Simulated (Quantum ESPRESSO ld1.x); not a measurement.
Lr LII, configuration [Kr] 4d10 4f6.

All-electron calculation, Dirac Kohn-Sham, PBEsol, spin-unpolarised, spherical densities, point nucleus; open shells are shared between the two j in proportion to 2j + 1. Program: ld1.x of Quantum ESPRESSO 7.5.

Energy parts (hartree):
total: -36040.61
kinetic: 48427.04
electron-nucleus: -92110.30
Hartree: 8128.60
exchange-correlation: -485.95

Orbitals (lengths in bohr, moments of r in powers of bohr; <r^-3> diverges for s and p1/2):
orbital     occ.  eigenvalue (hartree)  <r^-3>       <r^4>      <r^2>  small-component weight
1s1/2          2              -5740.40       -   1.034e-07  0.0001857                1.68e-01
2s1/2          2              -1191.85       -  0.00001316   0.002683                4.06e-02
2p1/2          2              -1155.35       -   7.251e-06   0.001797                4.07e-02
2p3/2          4              -903.717   53720  0.00001717   0.002951                3.25e-02
3s1/2          2              -374.418       -   0.0004599    0.01736                1.42e-02
3p1/2          2              -358.186       -   0.0003815    0.01541                1.42e-02
3p3/2          4              -297.835   14230   0.0007028    0.02124                1.18e-02
3d3/2          4              -273.990    2556   0.0004288    0.01568                1.17e-02
3d5/2          6              -262.669    1827   0.0005048    0.01717                1.11e-02
4s1/2          2              -157.635       -    0.007689    0.07383                5.85e-03
4p1/2          2              -150.203       -    0.007456    0.07197                5.75e-03
4p3/2          4              -131.762    4515     0.01208    0.09226                4.90e-03
4d3/2          4              -120.684   803.7     0.01100    0.08621                4.71e-03
4d5/2          6              -117.290   561.0     0.01237    0.09169                4.52e-03
4f5/2    2.57143              -103.521   155.3    0.008941    0.07505                4.20e-03
4f7/2    3.42857              -102.473   143.6    0.009416    0.07724                4.12e-03
5s1/2          0              -85.2288       -     0.07358     0.2339                2.85e-03
5p1/2          0              -81.7248       -     0.07607     0.2368                2.78e-03
5p3/2          0              -74.4325    1850      0.1099     0.2856                2.49e-03

The highest occupied level is 4f7/2 at -2788.4 eV. The density falls to 0.001 e/bohr^3 at r = 0.84 bohr. For comparison, the ionisation energy in NIST's Atomic Spectra Database is 2780 eV (theoretical). In exact Kohn-Sham theory the highest level is minus the ionisation energy, but local and semilocal functionals leave it too shallow, through self-interaction and a potential that decays too fast; potentials with the right tail come closer.

Beside tabulated values, note that spin-unpolarised runs miss the spin-polarisation part of the exchange energy of open shells.

Cost: the calculation behind this took 0.91 s (wall time) on one thread (processor not recorded).
